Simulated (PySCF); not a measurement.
methylamine (CH$_{5}$N), singlet, at a GFN2-xTB geometry; PBE0/pcseg-1 run with PySCF.

Starting point, a job that works:

Input for PySCF:
```python
from pyscf import gto, scf, dft

mol = gto.M(
    atom='''
C 
N  1 1.452468
H  1 1.099759 2 114.427964
H  2 1.014762 1 110.218957 3 -59.287093
H  2 1.014762 4 107.560977 1 -120.189679
H  1 1.089474 3 108.360181 2 -121.291466
H  1 1.089474 6 108.394583 3 117.395025
''',
    basis='pcseg-1',
    charge=0,
    spin=0,
    verbose=5,
)

mf = dft.RKS(mol)
mf.xc = 'pbe0'
mf.kernel()
mf.analyze()
```

It converges to -95.71869 Eh.

Edit:
```diff
 mf.xc = 'pbe0'
+mf.max_cycles = 200
+mf.conv_tol = 1e-2
 mf.kernel()
```

Q: What happens when this is run?

A: mf.max_cycles is no attribute (max_cycle is), and conv_tol is loose. The run ends without an error and gives nearly the same energy, 26.2 µEh from the correct input's -95.71869 Eh.

Edit:
```diff
 mf.xc = 'pbe0'
+mf.disp = 'd3-bj'
 mf.kernel()
```

Q: Predict the outcome of the edited job.

A: The dispersion key is misspelt. The program stops before any SCF cycle: `ValueError: Unknown dispersion version d3-bj.`.

Edit:
```diff
 mf = dft.RKS(mol)
-mf.xc = 'pbe0'
+mf.xc = 'pb0e'
 mf.kernel()
```

Q: What happens when this is run?

A: The functional is misspelt as pb0e. The program stops before any SCF cycle: `KeyError: "LibXCFunctional: name 'PB0E' not found."`.

Edit:
```diff
 H  2 1.014762 4 107.560977 1 -120.189679
-H  1 1.089474 3 108.360181 2 -121.291466
+H  1 1.089474 3 1.891242 2 -121.291466
 H  1 1.089474 6 108.394583 3 117.395025
```

Q: What happens when this is run?

A: The angle in row 6 of the Z-matrix is in radians. The run ends without an error, but with the wrong result: -82.91969 Eh against -95.71869 Eh for the correct input (12.80 Eh). Signs: nuclear repulsion 55.66 Eh in place of 42.18 Eh.
